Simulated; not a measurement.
Harmonic frequencies (cm⁻¹) at PBE0-D4/def2-TZVP from the program: 542, 610, 641, 824, 929, 1039, 1039, 1275, 1305, 1445, 3239, 3257.

Problem. Which molecule is it?
A. `BSC(=C)Cl`
B. `C#CC#C`
C. `C1=C=CC=1`
D. `CN(C)P`

Solution. C.

Wall-clock times of runs on species here: PBE0-D4/def2-TZVP vibrational analysis (4 runs), 24 s to 1.8 min each. They ran on 2 to 4 threads of Arm Neoverse V1 or Arm Neoverse V2 (where recorded). Some shared hosts; development build.
